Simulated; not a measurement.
Polarisabilities and homonuclear dispersion coefficients (atomic units). All-electron calculation, scalar-relativistic Kohn-Sham, exchange-only LDA, spin-polarised, spherical densities, finite nucleus; open shells are filled with parallel spins first (spin-orbit coupling, left out, can overturn this in heavy ions); Fermi nuclear charge, rms radius of each element as measured or else 0.836 A^(1/3) + 0.57 fm. Program: a radial shooting solver on a logarithmic mesh with Libxc functionals. Response by self-consistent Sternheimer equations with the Hartree and adiabatic exchange-only LDA kernel, the relativistic mass of each level held fixed and spin-orbit coupling left out. For heavy and open-shell atoms this level of theory can miss by tens of per cent. "Uncoupled" leaves out the induced potential. Quadrupole and octupole values are given only where no p, d or f shell is open.

species  configuration  alpha1 (bohr^3)  alpha1, uncoupled  alpha2 (bohr^5)  alpha3 (bohr^7)     C6     C8  recommended alpha1
Zn2+         [Ar] 3d10            3.143              4.061            11.30            42.32  8.552  108.7                   -
O+        [He] 2s2 2p3            2.780              3.507                -                -  5.532      -                   -
Th+       [Rn] 6d1 7s2            85.97              144.6                -                -   1233      -                   -
H                  1s1            6.436              6.350            30.45            361.5  10.67  279.5   4.50711 +/- 3e-05
Md+      [Rn] 5f13 7s1            47.33              76.38                -                -  401.6      -                   -

Recommended values: Schwerdtfeger and Nagle, table of static dipole polarisabilities (2023 update), measured or computed.

Timing: 5 timed runs behind this took 0.05 to 2 s of wall time each (median 0.55 s), on one thread (processor not recorded).
